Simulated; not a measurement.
Br II, 34 electrons, occupied as [Ar] 3d9.5 4s2 4p4 4d0.5 (fractional occupations, a model configuration).

All-electron calculation, scalar-relativistic Kohn-Sham, r2SCAN, spin-polarised, spherical densities, finite nucleus; open shells are filled with parallel spins first; meta-GGA in the generalised Kohn-Sham scheme; Fermi nuclear charge, rms radius 4.1629 fm. Program: a radial shooting solver on a logarithmic mesh with Libxc functionals.

Energy parts (Ry):
part                        energy
total                  -5209.90489
kinetic                 5322.96594
electron-nucleus      -12516.69781
Hartree                 2167.27147
exchange-correlation    -183.44450

Orbitals (lengths in bohr, moments of r in powers of bohr; <r^-3> diverges for s and p1/2; r(max) is where P^2 peaks):
orbital  occ.  eigenvalue (Ry)     <r^2>   r(max)  <r^-3>
1s up       1        -983.0072  0.002462  0.02792       -
1s down     1        -982.9903  0.002462  0.02792       -
2s up       1        -130.0688   0.04229   0.1591       -
2s down     1        -130.0120   0.04227   0.1591       -
2p up       3        -114.7536   0.03351   0.1275    1357
2p down     3        -114.7013   0.03349   0.1275    1357
3s up       1        -19.47338    0.3448   0.4822       -
3s down     1        -19.38369    0.3452   0.4825       -
3p up       3        -14.57176    0.3665   0.4794   199.6
3p down     3        -14.47814    0.3669   0.4799   198.9
3d up       5         -6.50729    0.4155   0.4296   23.81
3d down   4.5         -6.40309    0.4143   0.4303   23.79
4s up       1         -2.61047     2.890    1.382       -
4s down     1         -2.40749     2.920    1.380       -
4p up       3         -1.57213     4.000    1.572   18.36
4p down     1         -1.37505     4.098    1.568   18.14
5s up       0         -0.45365     24.09    4.079       -
4d up     0.5         -0.34293     15.67    2.510  0.6875
5p up       0         -0.29404     39.46    5.224   1.622

The highest occupied level is 4d up at -4.666 eV. The configuration is held as typed, so some empty levels lie below it. The spin density at the nucleus is -0.111 e/bohr^3 (1s -0.439, 2s -0.859, 3s 1.305, 4s -0.118). Spin moment in Bohr magnetons: 3. The electron density at the nucleus is 4.497e+04 e/bohr^3 (large components only).

Cost: the run behind this needed 0.26 s on one thread (processor not recorded).
